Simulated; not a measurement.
`C[O][Ga]([NH2])[NH2]` and `COB(N)N` differ in one element.

PBE0-D4/def2-TZVP geometries, multiplicity 1. Each molecule was computed in one conformer, which needn't be the lowest.

Scalar relativity is left out up to krypton.

```csv
property,`C[O][Ga]([NH2])[NH2]`
LUMO energy (B3LYP/def2-TZVPP) / eV,-0.39
LUMO energy (PBE/def2-TZVPP) / eV,-0.93
HOMO energy (PBE0/def2-TZVPP) / eV,-7.08
zero-point energy (PBE0-D4/def2-TZVP) / kJ/mol,242.0
HOMO energy (B3LYP/def2-TZVPP) / eV,-6.83
HOMO–LUMO gap (B3LYP/def2-TZVPP) / eV,6.44
```

Problem. Give the same properties after the change, and the shifts. (An estimate is asked.)

Solution. The calculation gave: 
```csv
property,`COB(N)N`,shift
LUMO energy (B3LYP/def2-TZVPP) / eV,0.55,0.94
LUMO energy (PBE/def2-TZVPP) / eV,0.11,1.04
HOMO energy (PBE0/def2-TZVPP) / eV,-6.76,0.32
zero-point energy (PBE0-D4/def2-TZVP) / kJ/mol,263.3,21.3
HOMO energy (B3LYP/def2-TZVPP) / eV,-6.52,0.31
HOMO–LUMO gap (B3LYP/def2-TZVPP) / eV,7.06,0.62
```

With PBE0 the HOMO rises by 0.32 eV and the LUMO rises by 0.94 eV, so the gap widens by about 0.62 eV. PBE moves the HOMO by 0.32 eV and ωB97M-V by 0.32 eV.

B3LYP here is the variant with VWN-RPA as its local correlation; programs differ in this.

Positive LUMOs are unbound, so they and the gaps depend on the basis.

Wall-clock times of runs on species here (12 atoms): PBE0-D4/def2-TZVPP single point (2 runs), 1.9 to 12 s each; PBE0-D4/def2-TZVP vibrational analysis (2 runs), 1.8 to 8.5 min each. They ran on 4 threads of Arm Neoverse V2 or Intel Xeon at 2.5 GHz. The hosts were shared, so the times are rough. The program was a development build.
